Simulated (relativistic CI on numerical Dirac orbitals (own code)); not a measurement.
## Line list: Electric-dipole lines, Hs XCI

Computed by Dirac-Coulomb-Breit CI, KLI orbitals optimised for each configuration, model QED (radiative potential, 1s self-energy scaled to tabulated hydrogen-like ionisation energies), unscaled Slater integrals (own radial code, finite nucleus).

Configuration list (outside the closed core [Ne]): 3s2 3p6, 3s2 3p5 3d, 3s 3p6 3d, 3s2 3p5 4s, 3s2 3p5 4p, 3s2 3p5 4d, 3s2 3p5 4f, 3s 3p6 4s, 3p6 3d2, 3p5 3d3, 3p5 3d2 4s, 3p5 3d2 4p, 3p5 3d2 4d, 3p5 3d2 4f, 3p6 3d 4s, 3p5 3d 4s2, 3p5 3d 4s 4p, 3p5 3d 4s 4d, 3p5 3d 4s 4f. Double excitations out of closed p, d and f shells are left out; levels of such configurations are missing from the list, as are those of other unlisted configurations, and high levels can miss mixing partners.

```tsv
λ vac (Å)	Lower	Upper	A (s⁻¹)	E lower (Ry)	E upper (Ry)
1.8167	3s2 3p6 1S_0 [1]	3s2 3p5 4d 1P°_1 [36]	1.08e+15	0.000	501.598
1.8849	3s2 3p5 3d 3F°_2 [10]	3s2 3p5 4f 3G_3 [137]	1.10e+15	204.617	688.067
1.8879	3s2 3p5 3d 3P°_0 [2]	3s2 3p5 4f 3D_1 [44]	5.60e+14	28.849	511.540
1.8888	3s2 3p5 3d 3F°_3 [4]	3s2 3p5 4f 3F_3 [47]	2.21e+14	30.443	512.902
1.8899	3s2 3p5 3d 3P°_1 [3]	3s2 3p5 4f 3D_2 [46]	6.79e+14	30.362	512.531
1.8912	3s2 3p5 3d 3D°_2 [5]	3s2 3p5 4f 3F_3 [47]	8.74e+14	31.052	512.902
1.8914	3s2 3p5 3d 3F°_3 [4]	3s2 3p5 4f 3G_4 [45]	1.09e+15	30.443	512.247
1.8926	3s2 3p5 3d 3D°_2 [5]	3s2 3p5 4f 3D_2 [46]	3.85e+14	31.052	512.531
1.8938	3s2 3p5 3d 3P°_1 [3]	3s2 3p5 4f 3D_1 [44]	5.28e+14	30.362	511.540
1.9000	3s2 3p5 3d 3D°_1 [11]	3s2 3p5 4f 3F_2 [138]	9.74e+14	209.321	688.933
2.0002	3s2 3p5 3d 3P°_2 [14]	3s2 3p5 4f 3D_3 [139]	1.05e+15	237.894	693.476
2.0020	3s2 3p5 3d 3F°_3 [15]	3s2 3p5 4f 3G_4 [140]	1.10e+15	238.456	693.639
2.0043	3s2 3p5 3d 3F°_4 [6]	3s2 3p5 4f 3G_5 [48]	1.10e+15	62.502	517.160
2.0047	3s2 3p5 3d 1D°_2 [7]	3s2 3p5 4f 1F_3 [49]	9.07e+14	63.253	517.830
2.0078	3s2 3p5 3d 3D°_3 [8]	3s2 3p5 4f 3F_4 [50]	9.78e+14	64.531	518.391
2.0215	3s2 3p5 3d 1P°_1 [9]	3s2 3p5 4f 1D_2 [51]	8.80e+14	68.025	518.817
2.3068	3s2 3p6 1S_0 [1]	3s2 3p5 4s 1P°_1 [19]	2.41e+14	0.000	395.034
4.3534	3s2 3p6 1S_0 [1]	3s2 3p5 3d 3D°_1 [11]	1.12e+14	0.000	209.321
4.3647	3p6 3d2 1G_4 [42]	3p5 3d3 1G°_4 [149]	1.28e+14	505.349	714.130
4.4212	3s2 3p5 3d 1D°_2 [7]	3s 3p6 3d 1D_2 [17]	7.45e+13	63.253	269.365
4.4418	3s2 3p5 4s 3P°_2 [18]	3s 3p6 4s 3S_1 [118]	1.65e+14	394.512	599.670
4.4421	3s2 3p5 3d 3F°_3 [4]	3s 3p6 3d 3D_2 [13]	1.34e+14	30.443	235.585
4.4447	3s2 3p5 3d 3F°_4 [6]	3s 3p6 3d 3D_3 [16]	1.23e+14	62.502	267.525
4.4488	3s2 3p5 3d 3D°_3 [8]	3s 3p6 3d 1D_2 [17]	5.93e+13	64.531	269.365
4.4607	3s2 3p5 3d 3P°_1 [3]	3s 3p6 3d 3D_1 [12]	7.74e+13	30.362	234.647
4.4759	3s2 3p5 3d 3D°_2 [5]	3s 3p6 3d 3D_1 [12]	7.83e+13	31.052	234.647
4.4891	3s2 3p5 3d 3D°_3 [8]	3s 3p6 3d 3D_3 [16]	5.10e+13	64.531	267.525
11.115	3s2 3p5 4p 3D_2 [21]	3s2 3p5 4d 3F°_3 [30]	2.03e+13	406.117	488.104
11.443	3s2 3p5 4s 3P°_2 [18]	3s2 3p5 4p 3D_3 [24]	2.02e+13	394.512	474.150
13.396	3s2 3p6 1S_0 [1]	3s2 3p5 3d 1P°_1 [9]	7.06e+12	0.000	68.025
```

Terms are leading LS components. Brackets give the number of a level in order of energy, since labels repeat. The list gives strong lines, with weight on those to low levels, without lines whose two gauges differ by over a factor of 2.5, among the lowest 200 of 1944 levels, so that lines to higher ones, which can be the strongest, are missing. Levels whose partners in the same complex of configurations lie outside the list can be far off, and so can their lines. Rates are taken at the computed energies, electric ones in the length gauge.

At this charge energies of transitions that change n are usually good to better than 1 %, and those within a shell (Δn = 0) to a few per cent.

LS names give the leading component of a level, which can be under half, so a name can repeat, a term be missing and a line seem to break the LS rules.

The calculation behind this took 2.6 s (wall time) on one thread of Arm Neoverse N1. The host was shared with other jobs.
